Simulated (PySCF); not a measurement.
# Frontier orbitals and the lowest excitations

Species: (OMe)3Zr-NH-SiH3, C₃H₁₃NO₃SiZr (singlet state).
Z-matrix (Å and degrees, PBE0-D3(BJ)/def2-SVP geometry), rows numbered from 1:
```
Zr
O   1  1.9281
C   2  1.3816  1  169.98
O   1  1.9268  2  112.96  3   -59.45
C   4  1.3802  1  174.16  2   179.92
O   1  1.9288  2  111.13  3    63.94
C   6  1.3799  1  174.10  2   139.14
N   1  2.0710  2  106.26  3  -177.76
Si  8  1.7334  1  125.58  2   169.76
H   3  1.1049  2  110.83  1  -171.85
H   3  1.1052  2  111.39  1   -52.12
H   3  1.1052  2  111.39  1    68.34
H   5  1.1055  4  111.12  1    40.48
H   5  1.1053  4  111.32  1   -79.51
H   5  1.1050  4  111.19  1   160.39
H   7  1.1056  6  111.30  1   -28.45
H   7  1.1054  6  111.23  1  -148.44
H   7  1.1054  6  111.29  1    91.56
H   8  1.0199  1  119.53  2   -11.08
H   9  1.4988  8  106.64  1     0.84
H   9  1.5004  8  113.77  1  -118.06
H   9  1.5009  8  113.64  1   119.69
```

Theory: TDDFT wB97X-D/def2-SVPD, vertical, gas phase, core orbitals frozen in the response, def2 core potentials past Kr in PySCF. Spin–orbit coupling is left out.

Kohn–Sham orbitals with the atoms that hold most of them (Löwdin shares over 4%, at most four atoms; ? is withheld):

```csv
orbital,ε (eV),atoms
LUMO+2,1.87,"Zr1 62%, O4 4%, N8 4%"
LUMO+1,1.78,"Zr1 58%, Si9 5%, O2 5%"
LUMO,?,?
HOMO,-8.93,?
HOMO-1,-9.66,"O6 27%, O4 22%, O2 17%, C7 7%"
HOMO-2,-9.91,"O4 28%, O6 26%, C5 8%, C7 7%"
HOMO-3,-9.99,"O6 19%, O2 18%, O4 18%, Zr1 6%"
```

Q: Give the leading atoms of the HOMO.

A: N8 (bonded to Si, Zr and H) 51%; Si9 (bonded to N and 3 H) 12%; O6 (bonded to C and Zr) 7%; H21 (bonded to Si) 5%.

Q: Give the leading atoms of the LUMO.

A: Zr1 (bonded to N and 3 O) 52%; Si9 (bonded to N and 3 H) 8%; H19 (bonded to N) 5%; C3 (bonded to O and 3 H) 4%.

Q: What is the LUMO energy, and the HOMO–LUMO gap?

A: ε(LUMO) = 1.35 eV; the gap is 10.28 eV (0.3778 hartree).

Q: How does S1 compare with the orbital gap of 10.28 eV?

A: S1 is at 5.94 eV (f = 0.0044), 4.34 eV below the gap, made of HOMO→LUMO+2 (27%), HOMO→LUMO (26%), HOMO→LUMO+1 (23%). Its leading pair isn't HOMO and LUMO; the energies of that pair differ by 10.80 eV. Without the coupling terms of the response equations the lowest excitation would equal the gap.

Next come S2 at 6.25 eV (f 0.012), HOMO→LUMO (41%), HOMO→LUMO+4 (31%), HOMO→LUMO+1 (16%); S3 at 6.79 eV (f 0.041), HOMO→LUMO+5 (34%), HOMO-1→LUMO+4 (20%), HOMO-1→LUMO+1 (14%); S4 at 6.84 eV (f 0.072), HOMO→LUMO+5 (52%), HOMO-1→LUMO+1 (12%), HOMO-1→LUMO+4 (10%); S5 at 6.92 eV (f 0.0096), HOMO→LUMO+6 (20%), HOMO→LUMO+4 (18%), HOMO→LUMO+1 (16%).

Timing: the TDDFT wB97X-D/def2-SVPD run behind this (22 atoms in its input) took 7.5 min of wall time on one thread of Intel Xeon at 2.5 GHz, with a peak memory of 1.8 GiB. The host was shared with other jobs, which can slow a run.
